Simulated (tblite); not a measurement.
C4H3NO2S.
Bonds: O1–N2 (double), N2–O3, N2–C4, C4–C5 (aromatic), C5–C6 (aromatic), C6–C7 (aromatic), C7–S8 (aromatic), C4–S8 (aromatic). Hydrogens: H9 on C5; H10 on C6; H11 on C7.
Bond orders are those of one Lewis drawing.

Computed with GFN2-xTB (tblite), gas phase: L-BFGS steps from a force-field or distance-geometry start until the largest atomic force falls under 0.01 eV/Å.

Step 0: E = -660.3934 eV
```
atom  x, y, z in Å  |  force x, y, z in eV/Å
O1      2.6558    1.4218   -0.0554   -1.012  -1.434  -0.153
N2      2.1059    0.3168   -0.1453    0.996  -0.661   0.056
O3      2.7173   -0.7639   -0.2994   -1.174   1.913   0.220
C4      0.6760    0.2400   -0.0385    0.876  -1.095  -0.147
C5     -0.0904   -0.9143   -0.0888   -0.679   0.145  -0.070
C6     -1.4849   -0.6216    0.0447    0.874   0.412   0.050
C7     -1.7097    0.7314    0.2122    0.221  -0.605  -0.054
S8     -0.2496    1.6399    0.2050   -0.643   0.778   0.084
H9      0.3233   -1.9104   -0.2384   -0.160   0.482   0.084
H10    -2.2743   -1.3638    0.0322    0.310   0.206  -0.018
H11    -2.6640    1.2265    0.3459    0.390  -0.139  -0.054
```

Step 1: E = -660.4948 eV
```
atom  x, y, z in Å  |  force x, y, z in eV/Å
O1      2.6413    1.4014   -0.0576   -0.312  -0.119  -0.032
N2      2.1201    0.3074   -0.1445   -0.861   0.375   0.227
O3      2.7005   -0.7366   -0.2962    0.332  -0.526  -0.124
C4      0.6885    0.2244   -0.0406    0.009  -0.198   0.028
C5     -0.1001   -0.9122   -0.0898    0.244   0.040  -0.118
C6     -1.4724   -0.6157    0.0454   -0.041  -0.169   0.035
C7     -1.7065    0.7228    0.2114    0.119   0.074   0.028
S8     -0.2587    1.6510    0.2062   -0.127   0.040  -0.038
H9      0.3211   -1.9035   -0.2372   -0.195   0.356   0.067
H10    -2.2698   -1.3609    0.0320    0.459   0.328  -0.014
H11    -2.6584    1.2246    0.3451    0.372  -0.201  -0.058
```

Q: Estimate the geometry and energy of step 2. (The exact step hangs on the optimiser's Hessian estimate; all steps are aligned on step 1, rigid shifts and turns removed.)

A: E = -660.5123 eV, largest force 0.647 eV/Å
```
atom  x, y, z in Å  |  force x, y, z in eV/Å
O1      2.6355    1.3973   -0.0583   -0.206   0.237   0.015
N2      2.1105    0.3111   -0.1415   -0.368  -0.530   0.046
O3      2.7028   -0.7401   -0.2974   -0.068   0.034  -0.020
C4      0.6902    0.2199   -0.0405   -0.136   0.070   0.069
C5     -0.0981   -0.9114   -0.0915    0.045   0.054  -0.073
C6     -1.4714   -0.6172    0.0459    0.148   0.056   0.028
C7     -1.7046    0.7227    0.2117    0.190  -0.043   0.006
S8     -0.2615    1.6529    0.2058   -0.013  -0.054  -0.051
H9      0.3182   -1.8980   -0.2361   -0.106   0.159   0.033
H10    -2.2633   -1.3562    0.0317    0.279   0.153  -0.015
H11    -2.6529    1.2217    0.3443    0.233  -0.135  -0.037
```

The energy changes by -0.0175 eV. The first-order estimate −F·Δx gives -0.0277 eV and the mean of the old and new forces, exact on a quadratic surface, -0.0175 eV. The step makes an angle of 20° with the force vector and moves no atom by more than 0.011 Å.

Run on an x86-64 server with one thread, on a shared host.
